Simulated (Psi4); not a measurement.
Intended: C$_{4}$CoO$_{4}$, doublet, at a GFN2-xTB geometry (such geometries of metal compounds can be far from the true shape) (the multiplicity is a formal guess), Psi4 with CAM-B3LYP/def2-SVP.

Psi4 was given this input:
```
memory 2 GB

molecule {
0 2
Co   -0.00000000    0.00000000   -0.00000000
O     2.53941642    2.35277356   -4.29162064
C     1.62704930    1.41764459   -2.57241250
O    -0.20300506   -2.50138636    4.90958676
C    -0.03210034   -1.51909497    2.99426647
O    -0.83113959   -4.71492802   -2.73511383
C    -0.59355139   -2.84673482   -1.67872252
O    -1.50527178    4.86354083    2.11714771
C    -1.00139758    2.94818520    1.25686854
}

set basis def2-svp
set reference uks

energy('cam-b3lyp')
print_variables()
```

It wrote (shortened):

```
   @DF-UKS iter  87: -1833.79236262560130   -5.09736e-05   3.50978e-05 DIIS
   @DF-UKS iter  88: -1833.79231504219615    4.75834e-05   5.26127e-05 DIIS
   @DF-UKS iter  89: -1833.79234513236747   -3.00902e-05   4.56547e-05 DIIS
   @DF-UKS iter  90: -1833.79237578100583   -3.06486e-05   4.31348e-05 DIIS
   @DF-UKS iter  91: -1833.79252513042343   -1.49349e-04   4.01172e-05 DIIS
   @DF-UKS iter  92: -1833.79253929497440   -1.41646e-05   4.02292e-05 DIIS
   @DF-UKS iter  93: -1833.79255757065357   -1.82757e-05   3.63278e-05 DIIS
   @DF-UKS iter  94: -1833.79249919094923    5.83797e-05   3.52310e-05 DIIS
   @DF-UKS iter  95: -1833.79230711764126    1.92073e-04   3.43532e-05 DIIS
   @DF-UKS iter  96: -1833.79237280573716   -6.56881e-05   3.06557e-05 DIIS
   @DF-UKS iter  97: -1833.79237265853112    1.47206e-07   3.32393e-05 DIIS
   @DF-UKS iter  98: -1833.79234340059588    2.92579e-05   3.27925e-05 DIIS
   @DF-UKS iter  99: -1833.79224858381008    9.48168e-05   3.11670e-05 DIIS
   @DF-UKS iter 100: -1833.79215090259231    9.76812e-05   2.98138e-05 DIIS

PsiException: Could not converge SCF iterations in 100 iterations.

  Failed to converge.

Traceback (most recent call last):
  File "psi4", line 375, in <module>
  File "<string>", line 30, in <module>
  File "site-packages/psi4/driver/driver.py", line 533, in energy
  File "site-packages/psi4/driver/procrouting/proc.py", line 2760, in run_scf
  File "site-packages/psi4/driver/procrouting/proc.py", line 2047, in scf_helper
  File "site-packages/psi4/driver/procrouting/scf_proc/scf_iterator.py", line 93, in scf_compute_energy
  File "site-packages/psi4/driver/procrouting/scf_proc/scf_iterator.py", line 86, in scf_compute_energy
  File "site-packages/psi4/driver/procrouting/scf_proc/scf_iterator.py", line 609, in scf_iterate

psi4.driver.p4util.exceptions.SCFConvergenceError: Could not converge SCF iterations in 100 iterations.

Printing out the relevant lines from the Psithon --> Python processed input file:
    C    -1.00139758    2.94818520    1.25686854
    """)
    core.IO.set_default_namespace("")
    core.set_global_option("BASIS", "def2-svp")
    core.set_global_option("REFERENCE", "uks")
--> energy('cam-b3lyp')
    print_variables()

!-------------------------------------------------------!
!                                                       !
!  Could not converge SCF iterations in 100 iterations. !
!                                                       !
!-------------------------------------------------------!
```

Problem. Why isn't this the intended calculation, and what should change?

Solution. Coordinates in bohr were typed where the program reads ångström. The run doesn't converge: `Could not converge SCF iterations in 100 iterations.`. Mend: convert the coordinates to ångström or declare the unit.
```diff
-O     2.53941642    2.35277356   -4.29162064
-C     1.62704930    1.41764459   -2.57241250
-O    -0.20300506   -2.50138636    4.90958676
-C    -0.03210034   -1.51909497    2.99426647
-O    -0.83113959   -4.71492802   -2.73511383
-C    -0.59355139   -2.84673482   -1.67872252
-O    -1.50527178    4.86354083    2.11714771
-C    -1.00139758    2.94818520    1.25686854
+  O     1.34380130    1.24503415   -2.27102784
+  C     0.86099741    0.75018521   -1.36126207
+  O    -0.10742565   -1.32367666    2.59804143
+  C    -0.01698677   -0.80387044    1.58449758
+  O    -0.43982013   -2.49503246   -1.44735991
+  C    -0.31409387   -1.50642719   -0.88834170
+  O    -0.79655552    2.57367497    1.12034632
+  C    -0.52991678    1.56011242    0.66510619
 }
```
The mended run converges to -1835.49963 Eh.
